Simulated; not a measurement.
Q: Neutral rutherfordium, 104 electrons, occupied as [Rn] 5f14 6d2 7s2. Calculated with a radial shooting solver on a logarithmic mesh with Libxc functionals: Dirac Kohn-Sham, PBE, spin-unpolarised, spherical densities, point nucleus; open shells are shared between the two j in proportion to 2j + 1; speed of light set to 685.18 atomic units (5 times the physical value, a model run). Some entries of the table are withheld. Estimate them.

orbital,occ.,eigenvalue (eV),<r^2> (bohr^2)
1s1/2,2,-130363.6,0.0002781
2s1/2,2,-23247.37,(1)
2p1/2,2,-22582.95,0.003082
2p3/2,4,-22397.25,0.003128
3s1/2,2,-6094.194,0.02504
3p1/2,2,-5761.048,(2)
3p3/2,4,-5717.924,(3)
3d3/2,4,(4),0.01712
3d5/2,6,(5),0.01718
4s1/2,2,-1634.756,0.1079
4p1/2,2,-1474.297,0.1069
4p3/2,4,-1462.481,0.1078
4d3/2,4,-1163.271,0.1038
4d5/2,6,-1160.183,0.1041
4f5/2,6,-741.2652,0.09132
4f7/2,8,-740.2812,0.09145
5s1/2,2,(6),0.4286
5p1/2,2,-297.0230,0.4576
5p3/2,4,-293.9155,0.4616
5d3/2,4,-174.5573,0.5431
5d5/2,6,-173.8579,0.5447
6s1/2,2,-49.3985,2.174
6p1/2,2,-30.4473,2.748
6p3/2,4,-29.9877,2.780
5f5/2,6,-29.3091,0.9282
5f7/2,8,-29.1720,0.9303
6d3/2,0.8,-4.2562,7.454
6d5/2,1.2,-4.2131,7.509
7s1/2,2,(7),18.73
7p1/2,0,-1.4886,34.04
7p3/2,0,-1.4631,34.50

A: 
(1) 2s1/2 <r^2> (bohr^2): 0.004222
(2) 3p1/2 <r^2> (bohr^2): 0.02269
(3) 3p3/2 <r^2> (bohr^2): 0.02291
(4) 3d3/2 eigenvalue (eV): -5099.128
(5) 3d5/2 eigenvalue (eV): -5086.992
(6) 5s1/2 eigenvalue (eV): -364.1046
(7) 7s1/2 eigenvalue (eV): -4.0562

The calculation behind this took 0.28 s on one thread (processor not recorded).
